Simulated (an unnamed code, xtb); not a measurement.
Zero-point energy: GFN2-xTB against PBE0 for 8 period-3 main-group species (kcal/mol; each level at its own relaxed geometries; xtb for GFN2-xTB; the unnamed code for the rest; where no basis is named, def2-SVP; DFT functionals carry a dispersion term only where D3 is named).

```tsv
species	quantity	GFN2-xTB
O4Si4, three-dimensional, 8 bonds (4 O with 2 neighbours, 4 Si with 2 neighbours) (D2d), singlet	harmonic zero-point energy	11.61
Si(OAc)4, singlet	harmonic zero-point energy	127.26
Al2(mu-Cl)2Cl4, singlet	harmonic zero-point energy	6.24
Si(Vi)(OMe)3, singlet	harmonic zero-point energy	103.99
Si(OMe)4, singlet	harmonic zero-point energy	103.98
HMDS, singlet	harmonic zero-point energy	149.14
SiH(NMe2)3, singlet	harmonic zero-point energy	157.73
[H5O6Si2]+, singlet	harmonic zero-point energy	46.36
```

**Question.** Predict the sign and size of the difference between GFN2-xTB and PBE0 for these rows.

**Answer.** Over these rows GFN2-xTB lies above PBE0 in 0 and below it in 8. Mean signed difference -2.57 kcal/mol (median -3.52), mean absolute 2.57 kcal/mol. Range: -4.64 (Si(OAc)4, singlet) to -0.01 (O4Si4, three-dimensional, 8 bonds (4 O with 2 neighbours, 4 Si with 2 neighbours) (D2d), singlet); the mean absolute value is 2.8 % of the mean PBE0 value.

```tsv
species	quantity	GFN2-xTB	PBE	PBE0	GFN2-xTB − PBE0
Si(OAc)4, singlet	harmonic zero-point energy	127.26	126.86	131.90	-4.64
SiH(NMe2)3, singlet	harmonic zero-point energy	157.73	156.26	161.77	-4.04
Si(OMe)4, singlet	harmonic zero-point energy	103.98	104.04	107.89	-3.91
Si(Vi)(OMe)3, singlet	harmonic zero-point energy	103.99	103.83	107.62	-3.63
[H5O6Si2]+, singlet	harmonic zero-point energy	46.36	47.87	49.77	-3.41
Al2(mu-Cl)2Cl4, singlet	harmonic zero-point energy	6.24	6.76	7.00	-0.76
HMDS, singlet	harmonic zero-point energy	149.14	144.78	149.30	-0.16
O4Si4, three-dimensional, 8 bonds (4 O with 2 neighbours, 4 Si with 2 neighbours) (D2d), singlet	harmonic zero-point energy	11.61	10.96	11.62	-0.01
```

PBE0 is itself an approximate functional, so these are differences between two approximations. How the rows were picked: each rests on the lowest structure that PBE0 found for a species, here main-group singlets alone, and only if it has the bonds drawn (isomer and cluster sets apart). 34 such values of this class stand on points that pass the checks (modes over 15 cm⁻¹, clear bonding, no singlet with degenerate open orbitals and, where defined, T1 under 0.022 for singlets or 0.03 for open shells and <S²> within 0.1 of the pure value); species with a large T1 in CCSD(T) are not taken. For 17 of them GFN2-xTB reaches like points (same bonds, angles within 12°, torsions within 30°, angle sums at three-coordinate atoms within 8°) that pass too; the other 17 are left out, so the spread may be understated. These 8, one a species, are a random draw from those not tabulated elsewhere. Differences are taken before rounding.

O4Si4, three-dimensional, 8 bonds (4 O with 2 neighbours, 4 Si with 2 neighbours) (D2d), singlet: The multiplicity was held at 1; other spin states were not compared, and one may lie lower.
